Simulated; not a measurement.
Species: Cf. Configuration: [Rn] 5f10 7s2. Calculated with a radial shooting solver on a logarithmic mesh with Libxc functionals: scalar-relativistic Kohn-Sham, PBE, spin-polarised, spherical densities, point nucleus; open shells are filled with parallel spins first (spin-orbit coupling, left out, can overturn this in heavy ions); hard spherical wall at 12 bohr.

Normalised radial functions P(r) = r R(r), r in bohr:

r,6p down,5f up,6d up
0.0005997,0.0012,0.0000,0.0000
0.0007037,0.0016,0.0000,0.0000
0.0008259,0.0020,0.0000,0.0000
0.0009691,0.0026,0.0000,0.0000
0.001137,0.0033,0.0000,0.0000
0.001335,0.0043,0.0000,0.0000
0.001566,0.0055,0.0000,0.0000
0.001838,0.0071,0.0000,0.0000
0.002157,0.0091,0.0000,0.0001
0.002531,0.0116,0.0000,0.0001
0.00297,0.0148,0.0000,0.0001
0.003486,0.0189,0.0000,0.0002
0.00409,0.0240,0.0000,0.0003
0.0048,0.0303,0.0000,0.0004
0.005633,0.0382,0.0000,0.0007
0.006558,0.0472,0.0000,0.0010
0.007696,0.0585,0.0001,0.0014
0.009031,0.0719,0.0001,0.0022
0.0106,0.0872,0.0002,0.0032
0.01244,0.1042,0.0004,0.0048
0.01459,0.1222,0.0007,0.0070
0.01713,0.1399,0.0013,0.0101
0.0201,0.1554,0.0023,0.0145
0.02359,0.1660,0.0039,0.0205
0.02768,0.1679,0.0066,0.0283
0.03248,0.1573,0.0111,0.0383
0.03812,0.1301,0.0184,0.0505
0.04473,0.0838,0.0298,0.0643
0.05249,0.0188,0.0472,0.0787
0.0616,-0.0596,0.0729,0.0915
0.07229,-0.1398,0.1095,0.0995
0.08483,-0.2040,0.1590,0.0989
0.09955,-0.2304,0.2224,0.0854
0.1168,-0.2004,0.2977,0.0562
0.1371,-0.1068,0.3784,0.0118
0.1609,0.0365,0.4528,-0.0426
0.1888,0.1909,0.5034,-0.0957
0.2216,0.3006,0.5097,-0.1321
0.26,0.3110,0.4521,-0.1366
0.3051,0.1961,0.3187,-0.0999
0.358,-0.0209,0.1118,-0.0249
0.4202,-0.2662,-0.1494,0.0711
0.4931,-0.4397,-0.4302,0.1601
0.5786,-0.4564,-0.6870,0.2114
0.679,-0.2873,-0.8784,0.2033
0.7968,0.0244,-0.9784,0.1312
0.9351,0.3839,-0.9842,0.0092
1.089,0.6766,-0.9178,-0.1295
1.278,0.8649,-0.7978,-0.2734
1.499,0.9074,-0.6536,-0.3935
1.759,0.8239,-0.5080,-0.4774
2.065,0.6620,-0.3763,-0.5222
2.423,0.4750,-0.2666,-0.5321
2.843,0.3049,-0.1813,-0.5156
3.336,0.1746,-0.1186,-0.4809
3.915,0.0883,-0.0743,-0.4333
4.595,0.0388,-0.0442,-0.3748
5.392,0.0144,-0.0246,-0.3086
6.328,0.0044,-0.0127,-0.2404
7.425,0.0011,-0.0060,-0.1744
8.714,0.0002,-0.0025,-0.1123
10.23,0.0000,-0.0008,-0.0550
12,0.0000,0.0000,0.0000

6p down: eigenvalue -23.292 eV, 4 radial nodes at r = 0.0546, 0.155, 0.353, 0.788 bohr, <r> = 1.67 bohr, 90 % of the charge inside 2.44 bohr. 5f up: eigenvalue -5.007 eV, 1 radial node at r = 0.385 bohr, <r> = 1.19 bohr, 90 % of the charge inside 1.92 bohr. 6d up (empty): eigenvalue -0.868 eV, 3 radial nodes at r = 0.142, 0.374, 0.945 bohr, <r> = 3.63 bohr, 90 % of the charge inside 6.10 bohr.

The calculation behind this took 0.49 s (wall time) on one thread (processor not recorded).
